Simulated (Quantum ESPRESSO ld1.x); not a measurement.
Lu2+, configuration [Kr] 4d10 4f14 5s2 5p5 6s2 (not the ground configuration).

All-electron calculation, scalar-relativistic Kohn-Sham, LDA (Slater exchange, Perdew-Zunger correlation), spin-polarised, spherical densities, point nucleus; open shells are filled with parallel spins first. Program: ld1.x of Quantum ESPRESSO 7.5.

Energy parts (eV):
total: -395996.3
kinetic: 432659.1
electron-nucleus: -974545.4
Hartree: 153796.3
exchange-correlation: -7906.3

Orbitals (lengths in bohr, moments of r in powers of bohr):
| orbital | occ. | eigenvalue (eV) | <r> | <r^2> | <r^4> |
|---|---|---|---|---|---|
| 1s up | 1 | -63215.7 | 0.01933 | 0.0005126 | 7.082e-07 |
| 1s down | 1 | -63215.6 | 0.01933 | 0.0005126 | 7.082e-07 |
| 2s up | 1 | -10781.7 | 0.08188 | 0.007927 | 0.0001083 |
| 2s down | 1 | -10781.6 | 0.08188 | 0.007927 | 0.0001083 |
| 2p up | 3 | -9491.44 | 0.07294 | 0.006498 | 0.00008352 |
| 2p down | 3 | -9491.36 | 0.07294 | 0.006498 | 0.00008352 |
| 3s up | 1 | -2460.79 | 0.2128 | 0.05177 | 0.004036 |
| 3s down | 1 | -2460.74 | 0.2128 | 0.05177 | 0.004036 |
| 3p up | 3 | -2073.67 | 0.2124 | 0.05232 | 0.004295 |
| 3p down | 3 | -2073.61 | 0.2124 | 0.05232 | 0.004295 |
| 3d up | 5 | -1608.18 | 0.1925 | 0.04346 | 0.003337 |
| 3d down | 5 | -1608.12 | 0.1925 | 0.04346 | 0.003337 |
| 4s up | 1 | -508.098 | 0.4783 | 0.2584 | 0.09727 |
| 4s down | 1 | -508.004 | 0.4783 | 0.2584 | 0.09722 |
| 4p up | 3 | -381.061 | 0.5084 | 0.2942 | 0.1298 |
| 4p down | 3 | -380.956 | 0.5083 | 0.2941 | 0.1296 |
| 4d up | 5 | -215.370 | 0.5482 | 0.3490 | 0.1991 |
| 4d down | 5 | -215.230 | 0.5479 | 0.3486 | 0.1984 |
| 5s up | 1 | -84.7264 | 1.157 | 1.505 | 3.343 |
| 5s down | 1 | -83.9554 | 1.157 | 1.505 | 3.349 |
| 5p up | 3 | -54.5125 | 1.353 | 2.074 | 6.599 |
| 5p down | 2 | -53.7322 | 1.356 | 2.083 | 6.682 |
| 4f up | 7 | -33.4019 | 0.7108 | 0.6578 | 1.170 |
| 4f down | 7 | -33.1082 | 0.7079 | 0.6520 | 1.152 |
| 5d up | 0 | -20.7061 | 2.006 | 4.678 | 37.52 |
| 5d down | 0 | -20.1804 | 2.033 | 4.814 | 39.93 |
| 6s up | 1 | -19.8705 | 2.893 | 9.346 | 125.8 |
| 6s down | 1 | -19.7176 | 2.910 | 9.451 | 128.5 |
| 6p up | 0 | -13.8019 | 3.531 | 13.94 | 280.3 |
| 6p down | 0 | -13.7211 | 3.549 | 14.07 | 285.6 |

The highest occupied level is 6s down at -19.718 eV. The configuration is held as typed, so some empty levels lie below it. Spin moment in Bohr magnetons: 1.

The calculation behind this needed 0.91 s of wall time on one thread of Intel Xeon at 2.6 GHz. The host was shared with other jobs.
